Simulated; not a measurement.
Species: Au+. Configuration: [Kr] 4d10 4f14 5s2 5p5.75 5d10 6s0.25 (fractional occupations, a model configuration).

Method: scalar-relativistic Kohn-Sham, r2SCAN, spin-unpolarised, spherical densities, finite nucleus; meta-GGA in the generalised Kohn-Sham scheme; Fermi nuclear charge, rms radius 5.4371 fm; computed with a radial shooting solver on a logarithmic mesh with Libxc functionals.

Energy parts (eV):
| part | energy |
|---|---|
| total | -517259.20 |
| kinetic | 578462.45 |
| electron-nucleus | -1286117.75 |
| Hartree | 200262.48 |
| exchange-correlation | -9866.38 |

Orbitals (lengths in bohr, moments of r in powers of bohr):
orbital  occ.  eigenvalue (eV)      <r^2>
1s          2        -80853.60  0.0003934
2s          2        -14302.53   0.005995
2p          6        -12365.53   0.005048
3s          2        -3394.350    0.03860
3p          6        -2829.988    0.03970
3d         10        -2225.344    0.03294
4s          2        -750.9504     0.1868
4p          6        -565.0902     0.2132
4d         10        -340.6147     0.2425
5s          2        -120.2304     0.9714
4f         14         -91.8937     0.3013
5p       5.75         -71.0726      1.305
5d         10         -16.3093      2.835
6s       0.25         -13.2326      7.683
6p          0          -6.3137      15.18

The highest occupied level is 6s at -13.233 eV. The density falls to 0.001 e/bohr^3 at r = 3.80 bohr.

Cost: the calculation behind this took 0.19 s of wall time on one thread (processor not recorded).
